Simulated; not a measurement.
Species: Fl. Configuration: [Rn] 5f14 6d10 7s2 7p2 (a chosen configuration; the ground configuration is not known).

Calculated with a radial shooting solver on a logarithmic mesh with Libxc functionals: scalar-relativistic Kohn-Sham, SCAN, spin-polarised, spherical densities, finite nucleus; open shells are filled with parallel spins first (spin-orbit coupling, left out, can overturn this in heavy ions); meta-GGA in the generalised Kohn-Sham scheme; Fermi nuclear charge, rms radius 6.1 fm (estimated from 0.836 A^(1/3) + 0.57 fm).

Energy parts (eV):
| part | energy |
|---|---|
| total | -1339841.65 |
| kinetic | 1802621.81 |
| electron-nucleus | -3596858.95 |
| Hartree | 473637.92 |
| exchange-correlation | -19242.42 |

Orbitals (lengths in bohr, moments of r in powers of bohr; r(max) is where P^2 peaks):
orbital  occ.  eigenvalue (eV)    r(max)
1s up       1        -202018.3  0.005005
1s down     1        -202018.3  0.005005
2s up       1        -41550.56   0.03305
2s down     1        -41550.56   0.03305
2p up       3        -30789.77   0.03106
2p down     3        -30789.76   0.03106
3s up       1        -11206.93   0.09608
3s down     1        -11206.92   0.09608
3p up       3        -8338.614    0.1053
3p down     3        -8338.602    0.1053
3d up       5        -6658.725   0.08761
3d down     5        -6658.715   0.08761
4s up       1        -3241.866    0.2134
4s down     1        -3241.856    0.2134
4p up       3        -2313.834    0.2403
4p down     3        -2313.827    0.2403
4d up       5        -1672.531    0.2433
4d down     5        -1672.522    0.2433
4f up       7        -1087.539    0.2051
4f down     7        -1087.528    0.2051
5s up       1        -857.8954    0.4246
5s down     1        -857.9069    0.4246
5p up       3        -549.1711    0.4891
5p down     3        -549.2153    0.4891
5d up       5        -313.3634    0.5363
5d down     5        -313.4015    0.5364
5f up       7         -98.9476    0.5870
5f down     7         -98.9288    0.5869
6s up       1        -161.4638    0.8371
6s down     1        -161.6600    0.8372
6p up       3         -77.5486     1.016
6p down     3         -77.9521     1.018
6d up       5         -17.3891     1.293
6d down     5         -17.4191     1.287
7s up       1         -15.7051     1.903
7s down     1         -15.1518     1.897
7p up       2          -3.7899     2.857

The highest occupied level is 7p up at -3.790 eV. The spin density at the nucleus is -124.4 e/bohr^3 (1s -1.9, 2s 0.9, 3s 1.8, 4s 2.1, 5s 9.7, 6s 44.9, 7s -181.9). The electron density at the nucleus is 4.885e+07 e/bohr^3 (large components only). The density falls to 0.001 e/bohr^3 at r = 4.85 bohr. Spin moment in Bohr magnetons: 2.

The run behind this took 0.47 s (wall time) on one thread (processor not recorded).
